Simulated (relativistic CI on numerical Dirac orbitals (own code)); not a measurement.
Sensitivity of the levels of Mt⁴⁵⁺ to α and to the nuclear radius

Method of calculation: Dirac-Coulomb-Breit CI, KLI orbitals optimised for each configuration, derivatives by finite differences, unscaled Slater integrals, QED left out (own radial code, finite nucleus).

Configuration list (outside the closed core [Kr] 4d10 4f14): 5s2.5p2, 5s.5p3, 5s2.5p.5d, 5p4, 5s2.5d2, 5s2.5p.5f, 5s.5p2.5d, 5s2.5f2. Levels of other configurations are missing.

With x = (α/α₀)² − 1 an excitation energy changes as ω = ω₀ + qx; K = 2q/ω₀ is the relative enhancement. Terms are leading LS components, so labels can repeat. The field-shift factor is F = δν/δ⟨r²⟩ for the transition from the lowest level.

Lowest level 5s2.5p2 3P_0.

```
          Level  ω₀ (cm⁻¹)   q (cm⁻¹)  F (GHz/fm²)
   5s2.5p2 3P_1    1774476  3.055e+06        -4940
   5s2.5p2 1D_2    1802588  3.047e+06        -4920
   5s.5p3 3P°_2    2641630  3.298e+06       -24200
   5s.5p3 3D°_1    2746191  3.271e+06       -23600
5s2.5p.5d 3F°_2    3076797  3.136e+06        -4730
5s2.5p.5d 3D°_1    3199811    3.1e+06        -5220
5s2.5p.5d 3P°_2    3454802  3.464e+06        -4900
5s2.5p.5d 3F°_3    3459491  3.462e+06        -4650
   5s2.5p2 3P_2    3600259  6.105e+06        -9960
   5s2.5p2 1S_0    3664265  6.106e+06        -9950
 5s.5p2.5d 3D_1    3941200  3.395e+06       -24300
 5s.5p2.5d 3D_2    3967834  3.391e+06       -24200
 5s.5p2.5d 3D_3    4300058   3.72e+06       -24000
 5s.5p2.5d 3F_2    4353573  3.705e+06       -24100
   5s.5p3 3D°_2    4379667  6.322e+06       -29000
   5s.5p3 3D°_3    4450129  6.329e+06       -28900
   5s.5p3 3P°_0    4486914  6.315e+06       -28600
   5s.5p3 3P°_1    4550329  6.327e+06       -28700
   5s.5p3 1D°_2    4555815  6.295e+06       -28100
   5s.5p3 3S°_1    4562681  6.303e+06       -28800
5s2.5p.5d 3D°_2    4963043  6.169e+06       -10400
5s2.5p.5d 3P°_0    4976771  6.174e+06       -10100
5s2.5p.5d 3F°_3    4978674  6.171e+06        -9660
```

At this charge energies of transitions that change n are usually good to better than 1 %, and those within a shell (Δn = 0) to a few per cent.

Task: Which transition from the lowest level has the largest |K|?

Result: 5s2.5p2 3P_1 at 1774476 cm⁻¹, K = 3.44.
